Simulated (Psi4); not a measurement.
ClO, charge +1, triplet, at a GFN2-xTB geometry (a state made from the parent by changing its charge; the spin is typed, not shown lowest). Base run: MP2/6-31G in Psi4 1.11.

Here is a job for Psi4.
```
memory 2 GB

molecule mol {
1 3
  Cl   -0.000000   -0.000000   -0.463141
  O     0.000000    0.000000    0.984174
}

set basis 6-31g
set reference uhf
set freeze_core true

energy('mp2')
print_variables()
```

Variants of this job, named by their change:

| change | basis functions | E (Eh) | MP2 correlation (Eh) |
|---|---|---|---|
| base | 22 | -533.88493 | -0.14964 |
| basis = 3-21G | 22 | ___ | ___ |
| basis = cc-pVDZ | 32 | -534.15536 | -0.28674 |
| basis = 6-31G** | 34 | -534.12516 | -0.27998 |
| basis = cc-pV(D+d)Z | ___ | ___ | ___ |
| basis = 6-31+G* | ___ | ___ | ___ |
| basis = aug-cc-pVDZ | 50 | -534.18148 | -0.30009 |
| basis = def2-SVPD | 50 | -533.95460 | -0.29802 |
| basis = cc-pV(T+d)Z | 69 | -534.30391 | -0.37389 |
| basis = def2-TZVPP | 73 | -534.29736 | -0.37244 |
| basis = aug-cc-pVTZ | 96 | -534.30671 | -0.37951 |
| basis = cc-pVQZ | ___ | ___ | ___ |
| basis = def2-QZVP | 127 | -534.34695 | -0.40465 |

Q: What belongs in the gaps?

A: 
- basis = 3-21G, E (Eh): -531.35441
- basis = 3-21G, MP2 correlation (Eh): -0.15545
- basis = cc-pV(D+d)Z, basis functions: 37
- basis = cc-pV(D+d)Z, E (Eh): -534.16677
- basis = cc-pV(D+d)Z, MP2 correlation (Eh): -0.28960
- basis = 6-31+G*, basis functions: 42
- basis = 6-31+G*, E (Eh): -534.12845
- basis = 6-31+G*, MP2 correlation (Eh): -0.28161
- basis = cc-pVQZ, basis functions: 114
- basis = cc-pVQZ, E (Eh): -534.34275
- basis = cc-pVQZ, MP2 correlation (Eh): -0.40463

Totals compare only among sets that treat the same electrons; sets with core potentials leave the core out.

Open shells are given as the SCF converged; they aren't shown to be the lowest states, and a large step between rows can be another state.
